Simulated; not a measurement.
The numbers below are computed, except where a source is named.
Coulomb parameter of the 6d shell of the seaborgium ion Sg3+ in the model configuration [Rn] 5f14 6d1.5 7s1.5, as a second difference U = [E(n + 0.25) + E(n - 0.25) - 2 E(n)] / (0.25)^2 with all orbitals relaxed. "Bare": the charge of the atom changes with n. "Screened": the 7s shell takes up the change at fixed total charge, which measures U(6d,6d) + U(7s,7s) - 2 U(6d,7s). Level of theory: scalar-relativistic Kohn-Sham, LDA (Slater exchange, Perdew-Wang correlation), spin-unpolarised, spherical densities, point nucleus (a radial shooting solver on a logarithmic mesh with Libxc functionals).

case                      configuration  E - E(n) (eV)
start             [Rn] 5f14 6d1.5 7s1.5          0.000
bare +0.25       [Rn] 5f14 6d1.75 7s1.5         -7.552
bare -0.25       [Rn] 5f14 6d1.25 7s1.5          8.238
screened +0.25  [Rn] 5f14 6d1.75 7s1.25          0.067
screened -0.25  [Rn] 5f14 6d1.25 7s1.75         -0.039

U(bare) = 10.964 eV, U(screened by 7s) = 0.455 eV, against the Slater integral F0(6d,6d) = 12.710 eV with frozen orbitals.

Run times: 5 timed runs behind this needed 0.17 s of wall time each, on one thread (processor not recorded).
